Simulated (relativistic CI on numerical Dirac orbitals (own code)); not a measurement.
Bh4+ (6d3) in a crystal field

Calculated by Dirac-Coulomb-Breit CI, separate exchange-only KLI orbitals for each configuration, model QED (radiative potential, 1s self-energy scaled to tabulated hydrogen-like ionisation energies), valence Slater integrals scaled by 0.75, one configuration in a parametric crystal field (own radial code).

Field parameters in Wybourne normalisation: D4h B²₀ = −7Ds, B⁴₀ = 21(Dq − Dt), B⁴₄ = 21√(5/14) Dq. The field is a parameter set, without covalency.

S and J are read from ⟨S²⟩ = S(S + 1) and ⟨J²⟩ = J(J + 1) of each level; they are not fictitious spins.

D4h, 10Dq = 40000, Ds = -1500, Dt = -580 cm⁻¹, the lowest 10 levels:

| E (cm⁻¹) | Degeneracy | Irrep | S | J |
| --- | --- | --- | --- | --- |
| 0.0 | 2 | Γ6 | 1.34 | 3.04 |
| 357 | 2 | Γ7 | 1.37 | 3.07 |
| 10398 | 2 | Γ6 | 0.75 | 3.69 |
| 11336 | 2 | Γ7 | 0.70 | 3.75 |
| 13887 | 2 | Γ7 | 0.54 | 3.81 |
| 14000 | 2 | Γ6 | 0.54 | 3.80 |
| 15019 | 2 | Γ6 | 0.53 | 3.44 |
| 23024 | 2 | Γ7 | 0.59 | 3.59 |
| 27128 | 2 | Γ7 | 0.64 | 3.74 |
| 28308 | 2 | Γ6 | 0.64 | 3.81 |

Principal g values of the ground doublet: 0.34, 0.34, 3.63.

D4h, 10Dq = 40000, Ds = 3000, Dt = -580 cm⁻¹, the lowest 10 levels:

```json
{"E (cm⁻¹)": "0.0", "Degeneracy": "2", "Irrep": "Γ7", "S": "1.05", "J": "3.24"}
{"E (cm⁻¹)": "1705", "Degeneracy": "2", "Irrep": "Γ6", "S": "1.28", "J": "3.06"}
{"E (cm⁻¹)": "7128", "Degeneracy": "2", "Irrep": "Γ7", "S": "1.08", "J": "3.52"}
{"E (cm⁻¹)": "11174", "Degeneracy": "2", "Irrep": "Γ6", "S": "0.82", "J": "3.47"}
{"E (cm⁻¹)": "15362", "Degeneracy": "2", "Irrep": "Γ7", "S": "0.58", "J": "3.76"}
{"E (cm⁻¹)": "16214", "Degeneracy": "2", "Irrep": "Γ6", "S": "0.53", "J": "3.76"}
{"E (cm⁻¹)": "16862", "Degeneracy": "2", "Irrep": "Γ6", "S": "0.56", "J": "4.02"}
{"E (cm⁻¹)": "25836", "Degeneracy": "2", "Irrep": "Γ7", "S": "0.62", "J": "3.60"}
{"E (cm⁻¹)": "32146", "Degeneracy": "2", "Irrep": "Γ6", "S": "0.63", "J": "3.49"}
{"E (cm⁻¹)": "37362", "Degeneracy": "2", "Irrep": "Γ7", "S": "0.65", "J": "3.87"}
```

Principal g values of the ground doublet: 1.17, 1.17, 1.34.

D4h, 10Dq = 40000, Ds = 2590, Dt = -580 cm⁻¹, the lowest 16 levels:

```tsv
E (cm⁻¹)	Degeneracy	Irrep	S	J
0.0	2	Γ7	1.11	3.20
1421	2	Γ6	1.31	3.05
7240	2	Γ7	1.02	3.56
11254	2	Γ6	0.78	3.48
14923	2	Γ7	0.57	3.76
15733	2	Γ6	0.53	3.77
16398	2	Γ6	0.56	3.98
25304	2	Γ7	0.61	3.59
30900	2	Γ6	0.63	3.51
35915	2	Γ7	0.63	3.87
42240	2	Γ6	1.43	2.15
43505	2	Γ7	1.40	2.48
44329	2	Γ7	1.41	3.15
45456	2	Γ7	1.34	2.98
45542	2	Γ6	1.45	3.52
48463	2	Γ6	0.95	4.11
```

Principal g values of the ground doublet: 0.95, 1.43, 1.43.

D4h, 10Dq = 40000, Ds = 2180, Dt = -580 cm⁻¹, the lowest 16 levels:

| E (cm⁻¹) | Degeneracy | Irrep | S | J |
| --- | --- | --- | --- | --- |
| 0.0 | 2 | Γ7 | 1.16 | 3.17 |
| 1176 | 2 | Γ6 | 1.33 | 3.05 |
| 7491 | 2 | Γ7 | 0.96 | 3.60 |
| 11381 | 2 | Γ6 | 0.75 | 3.50 |
| 14574 | 2 | Γ7 | 0.57 | 3.76 |
| 15331 | 2 | Γ6 | 0.53 | 3.78 |
| 16019 | 2 | Γ6 | 0.56 | 3.93 |
| 24840 | 2 | Γ7 | 0.61 | 3.59 |
| 29813 | 2 | Γ6 | 0.63 | 3.53 |
| 34552 | 2 | Γ7 | 0.62 | 3.86 |
| 43183 | 2 | Γ6 | 1.43 | 2.16 |
| 43825 | 2 | Γ7 | 1.41 | 3.12 |
| 44319 | 2 | Γ7 | 1.41 | 2.57 |
| 45070 | 2 | Γ6 | 1.45 | 3.51 |
| 45617 | 2 | Γ7 | 1.35 | 2.98 |
| 48859 | 2 | Γ7 | 1.20 | 3.60 |

Principal g values of the ground doublet: 0.59, 1.69, 1.69.

D4h, 10Dq = 40000, Ds = 1770, Dt = -580 cm⁻¹, the lowest 16 levels:

| E (cm⁻¹) | Degeneracy | Irrep | S | J |
| --- | --- | --- | --- | --- |
| 0.0 | 2 | Γ7 | 1.21 | 3.14 |
| 966 | 2 | Γ6 | 1.35 | 3.05 |
| 7853 | 2 | Γ7 | 0.91 | 3.63 |
| 11522 | 2 | Γ6 | 0.72 | 3.52 |
| 14307 | 2 | Γ7 | 0.56 | 3.77 |
| 14995 | 2 | Γ6 | 0.53 | 3.79 |
| 15716 | 2 | Γ6 | 0.55 | 3.87 |
| 24433 | 2 | Γ7 | 0.60 | 3.58 |
| 28893 | 2 | Γ6 | 0.63 | 3.56 |
| 33284 | 2 | Γ7 | 0.62 | 3.85 |
| 43463 | 2 | Γ7 | 1.42 | 3.13 |
| 44117 | 2 | Γ6 | 1.43 | 2.21 |
| 44669 | 2 | Γ6 | 1.44 | 3.48 |
| 44973 | 2 | Γ7 | 1.40 | 2.63 |
| 45857 | 2 | Γ7 | 1.37 | 2.99 |
| 49119 | 2 | Γ6 | 1.15 | 3.92 |

Principal g values of the ground doublet: 0.27, 1.91, 1.91.

Levels of this model without a field, named by their leading LS term (the scale mimics covalency, so terms lie below those of the real free ion): ⁴F3/2 0, ⁴F5/2 9891, ⁴P3/2 15033, ⁴F7/2 15138, ²G9/2 16829, ⁴P1/2 17633, ²G7/2 26779, ⁴P5/2 27135 cm⁻¹.
